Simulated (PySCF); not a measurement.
**C9H18: core ionisation energies**

Species: methylcyclooctane, C9H18.
Geometry (PBE0-D3(BJ)/def2-SVP, Å), atoms numbered from 1 in this order:
```xyz
27
C9H18 angstrom
C      2.6831    0.0765    0.6429
C      1.5614   -0.1889   -0.3550
C      0.8016    1.0887   -0.7254
C      0.0703    1.8456    0.3784
C     -1.0894    1.1234    1.0680
C     -2.0745    0.4107    0.1303
C     -1.8874   -1.0993   -0.0192
C     -0.6015   -1.6214   -0.6607
C      0.6915   -1.3615    0.1227
H      2.2839    0.3920    1.6206
H      3.3621    0.8681    0.2889
H      3.2848   -0.8298    0.8147
H      2.0339   -0.5231   -1.2978
H      0.0876    0.8534   -1.5318
H      1.5272    1.7821   -1.1844
H     -0.3260    2.7714   -0.0744
H      0.7891    2.1830    1.1442
H     -0.7064    0.4021    1.8081
H     -1.6350    1.8747    1.6617
H     -3.0986    0.5694    0.5053
H     -2.0569    0.8902   -0.8648
H     -1.9786   -1.5570    0.9834
H     -2.7406   -1.4912   -0.5987
H     -0.7263   -2.7094   -0.7838
H     -0.5062   -1.2274   -1.6880
H      0.4505   -1.2347    1.1917
H      1.3260   -2.2625    0.0844
```

Level of theory: delta-SCF UKS SCAN, pcX-2 on the ionised atom, pcseg-1 elsewhere, spin-free X2C (PySCF). Each binding energy is the total energy of the core-ionised species, with the hole localised on one atom, minus that of the ground state; both are solved self-consistently, so orbital relaxation is included.

Problem. List the computed XPS lines with their assignment.

Solution. 
| atom(s) | bonded to | level | binding energy (eV) | above the level's lowest (eV) | count |
| --- | --- | --- | --- | --- | --- |
| C1 | C and 3 H | C 1s | 290.23 | +0.19 | 1 |
| C2 | 3 C and H | C 1s | 290.18 | +0.14 | 1 |
| C3/C9 | 2 C and 2 H | C 1s | 290.04 | 0.00 | 2 |
| C4/C8 | 2 C and 2 H | C 1s | 290.15 | +0.11 | 2 |
| C5/C7 | 2 C and 2 H | C 1s | 290.13 | +0.09 | 2 |
| C6 | 2 C and 2 H | C 1s | 290.17 | +0.13 | 1 |

The 6 C 1s values lie within 0.19 eV of each other; Gaussian lines of 0.5 eV full width would blend them into one maximum.

Problem. Which photon wavelength matches the C 1s of C6 threshold?

Solution. λ = hc/E = 12398.42 eV Å / 290.17 eV = 42.728 Å.

Topologically equivalent atoms share the value of their first member; where this conformer doesn't relate them by symmetry, their own values could differ. Isolated species at its PBE0-D3(BJ)/def2-SVP geometry (one conformer only).

The PySCF run behind this (27 atoms in its input) needed 2.9 min of wall time on one thread (processor not recorded).
